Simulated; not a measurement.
PBE against PBE0 for H9Si4 (SMILES [SiH3][SiH][SiH2][SiH3]), multiplicity 2. Each level is taken at its own relaxed geometries (where no basis is named, def2-TZVP; DFT functionals carry a dispersion term only where D3 is named).

The structure compared is the lowest at PBE0 among those that both levels reach and that pass the checks made (modes over 15 cm⁻¹, clear bonding, no singlet with degenerate open orbitals and, where defined, T1 under 0.022 for singlets or 0.03 for open shells and <S²> within 0.1 of the pure value). Its geometry at PBE0:

```xyz
13

Si     1.7783     1.6523    -1.0637
Si     0.7498    -0.4045    -1.4244
Si    -1.3425    -0.7410    -0.4704
Si    -1.2048    -0.9035     1.8652
H      2.9690     1.7793    -1.9459
H      2.2203     1.8266     0.3485
H      0.8146     2.7359    -1.3929
H      1.6715    -1.5537    -1.1878
H     -2.2188     0.4064    -0.8373
H     -1.9458    -1.9872    -1.0211
H     -2.5458    -1.1178     2.4758
H     -0.3231    -2.0425     2.2363
H     -0.6230     0.3493     2.4175
```
Charge 0, spin multiplicity 2.

```
quantity                                                                                                                                    PBE   PBE0  PBE − PBE0
----------------------------------------------------------------------------------------------------------------------------------------  -----  -----  ----------
[SiH3][SiH][SiH2][SiH3] (C1) above [SiH3][SiH][SiH2][SiH3] (C1) [another conformation, Si–Si–Si–Si torsions 48° against 70°] (kcal/mol)     0.9    0.7        +0.2
[SiH3][SiH][SiH2][SiH3] (C1) above [SiH3][SiH][SiH2][SiH3] (C1) [another conformation, Si–Si–Si–Si torsions 168° against 70°] (kcal/mol)    0.6    0.5        +0.1
mean Si–H bond (Å)                                                                                                                        1.498  1.489      +0.010
mean Si–Si bond (Å)                                                                                                                       2.341  2.332      +0.009
highest mode (cm⁻¹)                                                                                                                        2170   2230         -60
harmonic zero-point energy (kcal/mol)                                                                                                     45.30  46.81       -1.50
```

Energy differences are electronic, without zero-point terms. The ab initio and DFT runs are unrestricted. Only some starts were tried; other isomers or loose complexes may lie lower. Modes are matched by rank, not by symmetry. 

PBE0 is itself an approximate functional, so these are differences between two approximations. Differences are taken before rounding.
Like structures have the same bonds, angles within 12° and torsions within 30°; open shells and d-metal species must also agree within 0.045 Å and 12 % in the top mode, and such a diatomic may not be both longer by over 0.015 Å and stiffer by over 3 % at one level, to screen out the grossest mismatches of electronic state.
Bonds are judged by distance (1.2 times the sum of covalent radii, 1.32 for bridging hydrogen, 1.5 where pieces are held stiffly; atoms across a flat four-ring of two O, N, S or halogen bridges, and doubly bridged s-block atoms, are not joined).
